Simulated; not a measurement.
`C[SiH](F)[SiH2]N` + `BNC` → `BN(C)[SiH2]N` + `C[SiH2]F`  (cleavage of the Si–Si bond)

Computed with an electronic-structure code on PBE0-D4/def2-TZVP structures; ΔE is electronic, products minus reactants. CCSD(T)/CBS adds triple-zeta CCSD(T) − MP2 to the extrapolated MP2 energy (def2 sets, frozen cores). DFT in def2-TZVPP. Each species was taken in one conformer, which may not be the lowest.

```
         level  ΔE (eV)
     r2SCAN-D4    -0.62
       ωB97X-V    -0.64
MP2/def2-QZVPP    -0.80
CCSD/CBS(def2)    -0.69
```

Task: What does CCSD(T)/CBS give? (Best estimate.)

Result: the program gave: -0.69 eV. The listed levels differ from it by 0.07, 0.05, -0.11, 0.00 eV.

Largest T1 diagnostic among the species: 0.012.

The D4 term adds −0.03 eV with B3LYP and −0.01 eV with PBE0; it sums over pairs of atoms, weighted by their polarisabilities, and B3LYP, whose exchange is more repulsive, gets the larger term. From PBE to PBE0 (25 % exact exchange), in def2-TZVPP and without D4, ΔE moves by −0.07 eV.

B3LYP here is the variant with VWN-RPA as its local correlation; programs differ in this.

CCSD(T)/CBS has its own doubt, a few kJ/mol and more with outer-core shells, so smaller differences from it don't rank the levels.

Wall-clock times of runs on species here (8 to 14 atoms): PBE0-D4/def2-TZVPP single point (4 runs), 0.85 to 3.8 s each on 2 to 4 threads; CCSD(T)/def2-TZVPP single point (4 runs), 1.9 s to 4.4 min each on 2 to 4 threads, plus one NVIDIA H100 GPU for one of the runs. They ran on various AMD EPYC and Arm Neoverse processors. The hosts and some GPUs were shared, and the program was a development build.
